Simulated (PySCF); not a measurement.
Computed with PySCF 2.14.0 with PBE-D3(BJ)/def2-TZVP. Gas-phase values, no solvent. One relaxed conformer stands for a flexible species; it need not be the lowest. Delta-SCF ions had no search for a lower state. 

Reference species (SMILES): `C(C=S)S` (S–C–C–S torsion 113°, C–C–S–H torsion 76°) (neutral, multiplicity 1).

| Quantity | Value |
|---|---|
| HOMO–LUMO gap | 2.04 eV |
| vertical ionisation energy (Delta-SCF) | 8.41 eV |
| S1 oscillator strength | 0.003 |
| LUMO | -3.34 eV |

Changed species: `S/C=C/S` (H–S–C–C torsion 180°, C–C–S–H torsion 0°).

Problem. Predict the effect on the HOMO–LUMO gap, vertical ionisation energy (Delta-SCF), S1 oscillator strength and LUMO.

Solution. the HOMO–LUMO gap goes up by 1.77 eV, to 3.81 eV; the vertical ionisation energy (Delta-SCF) falls by 0.71 eV, to 7.70 eV; the S1 oscillator strength is nearly the same; the LUMO rises by 2.29 eV, to -1.05 eV.
